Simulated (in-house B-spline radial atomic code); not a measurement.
Ionising Bk+ with different functionals

Computed with a radial B-spline atomic code at the basis-set limit: four-component Dirac-Coulomb Hamiltonian, Fermi nucleus of rms radius 5.81532 fm, spin-restricted, spherical fractional occupations for the functionals, and exact exchange of hybrids averaged over the configuration. The ionisation energy is the difference of two self-consistent energies, [Rn] 5f9 7s1 → [Rn] 5f9, without Breit or QED terms; ε is the level of the shell that loses the electron (mean over j).

```csv
method,rung,ΔSCF (eV),-ε(7s) (eV)
BHandHLYP,global hybrid,?,?
wB97X,range-separated hybrid,11.92,11.98
LC-wPBE,range-separated hybrid,?,?
CAM-B3LYP,range-separated hybrid,12.27,11.10
```

Task: What does BHandHLYP give?

Result: ΔSCF 12.04 eV, and -ε(7s) = 10.59 eV.

Task: What does LC-wPBE give?

Result: ΔSCF 11.78 eV, and -ε(7s) = 11.73 eV.

Task: Among the functionals, which spreads more, the ΔSCF values or the orbital energies?

Result: The orbital energies: ΔSCF values span about 0.49 eV and the orbital energies 1.39 eV.

Task: How do they compare with the NIST value?

Result: NIST lists 11.9 eV ± 0.4 (semi-empirical, ground level to ground level). Errors run from -0.12 to +0.37 eV; all lie within about twice that uncertainty, so the table can't rank the methods.

Run times: 4 timed runs behind this needed 6.5 to 37 s of wall time each, on one thread (processor not recorded).
